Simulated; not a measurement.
Reactions of CH4FInSe, SMILES `[CH3][In]([F])[SeH]`.

Calculated with an electronic-structure code (gas phase, PBE0-D4/def2-TZVP geometries, no zero-point term in ΔE). CCSD(T)/CBS adds triple-zeta CCSD(T) − MP2 to the extrapolated MP2 energy (def2 sets, frozen cores). This one scheme is used for every species. Functionals use def2-TZVPP. Elements past krypton have def2 core potentials. For In, Se, Sn, Te, Ti outer-core shells are correlated without core-valence functions, which leaves a few kJ/mol of doubt a bond. Scalar relativity is left out up to krypton. Each species was taken in one conformer, which may not be the lowest.

| reaction | CCSD(T)/CBS(def2) (kJ/mol) |
| --- | --- |
| `[CH3][In]([F])[SeH]` + H₂O → `[CH3][In]([OH])[F]` + H₂Se | ? |
| `[CH3][In]([F])[SeH]` + `[OH][Ti]([F])([Cl])[SeH]` → `C[O][Ti]([F])([Cl])[SeH]` + `[F][InH][SeH]` | 69 |
| `[CH3][In]([F])[SeH]` + H₂Te → `[CH3][In]([F])[TeH]` + H₂Se | -16 |
| `[CH3][In]([F])[SeH]` + `[SH][SnH]([Cl])[Cl]` → `C[S][SnH]([Cl])[Cl]` + `[F][InH][SeH]` | 41 |

(1) Fill in the missing values. (An estimate is asked.)

Largest T1 diagnostic: 0.023, for `[OH][Ti]([F])([Cl])[SeH]`.

Results:

(1) The calculation gave: `[CH3][In]([F])[SeH]` + H₂O → `[CH3][In]([OH])[F]` + H₂Se: +90.0 kJ/mol.

Wall-clock times of runs on species here: PBE0-D4/def2-TZVP vibrational analysis (8 runs), 0.8 s to 2.3 min each. They ran on 2 to 4 threads of AMD EPYC 7R13 (where recorded), plus one NVIDIA H100 GPU for one of the runs. Some shared hosts and GPUs; development build.
